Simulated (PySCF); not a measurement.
Species: C5H13OSi (doublet state).
Cartesian coordinates in Å at the GFN2-xTB level; atoms count from 1:
```
atom  x, y, z in Å
C1     3.9814    0.6687   -0.2262
C2     2.9804   -0.4130   -0.3566
O3     1.6834   -0.1084   -0.1985
Si4    0.3099   -0.9266   -0.5030
C5    -1.0430    0.2422    0.1121
C6    -2.4323   -0.3340   -0.1313
C7    -3.5326    0.5708    0.4117
H8     4.2460    1.1008   -1.1997
H9     3.5778    1.4655    0.3942
H10    4.9006    0.2900    0.2205
H11    3.2297   -1.3641   -0.7960
H12    0.1983   -1.2184   -1.9392
H13    0.2952   -2.2079    0.2172
H14   -0.9219    0.4319    1.1805
H15   -0.9713    1.2129   -0.3821
H16   -2.5797   -0.4810   -1.2033
H17   -2.5056   -1.3156    0.3414
H18   -3.4851    1.5510   -0.0583
H19   -3.4220    0.7020    1.4864
H20   -4.5142    0.1436    0.2175
```

The hyperfine couplings belong to this conformer and change with its torsions.

As a line formula: `C[CH]O[SiH2]CCC` [radical].

Computed with UKS B3LYP, pcH-1 on C H O Si, non-relativistic, mean-field spin-orbit, GIAO (PySCF). Isolated species at its GFN2-xTB geometry (one conformer only). The geometry wasn't refined by DFT: couplings that depend on bond lengths, twists or pyramidal angles can differ widely from those at the functional's own minimum. The SCF solution wasn't tested for stability.

The Mulliken spin populations are largest on C2 (+0.94), O3 (+0.08), C1 (-0.08) and H8 (+0.06). No atom but C2 exceeds +0.15. The positive populations add up to 1.13 and the negative ones to -0.13, together 2S = 1. The angles at C2 add up to 358.4°, so it is nearly planar; its axial dipolar tensor and the negative coupling of its proton fit spin in a p orbital normal to that plane.

Q: McConnell's relation a(H) = Q·ρ ties the coupling of a proton on a planar π carbon to the spin population of that carbon. What Q do the computed values give?

A: 
| H | C | ρ(C) | a(H) (G) | a/ρ (G) |
| --- | --- | --- | --- | --- |
| H11 | C2 | +0.936 | -20.84 | -22.3 |

One proton gives one ratio, Q = -22.3 G, and no test of linearity. In McConnell's picture π spin on carbon polarises the C–H bond and leaves opposite spin at the proton, which makes Q negative, as found here.

Q: List the C–H protons on four-coordinate carbons next to a three-coordinate spin centre, with their couplings and θ (C–H bond against the normal to the plane of the centre's neighbours, projected along the bond that joins the two).

A: 
```
β H  on  centre  θ (°)  cos²θ   a (G)
 H8  C1      C2     12   0.96  +48.76
 H9  C1      C2     72   0.10   +6.40
H10  C1      C2     49   0.43  +18.50
```

Fitting the Heller–McConnell form a = ρ(B0 + B2 cos²θ), with Mulliken ρ = 0.94, gives B0 = -0.2 G and B2 = 53.2 G, with a largest miss of 2.8 G. By this fit the coupling would be 49.6 G at θ = 0° and -0.1 G at 90°.

Q: What would the freely rotating methyl group on C1 show?

A: Three equal couplings, a 1:3:3:1 quartet. The mean of the three values of this geometry estimates the splitting: 24.5 G, or 68.8 MHz (three bonds 120° apart have a mean cos²θ of 1/2 at any torsion).

Couplings in gauss use g_iso = 2.0031.

Cost: the PySCF run behind this (20 atoms in its input) took 88 s of wall time on one thread of Arm Neoverse V2, with a peak memory of 1 GiB. The host was shared, so the time is rough.
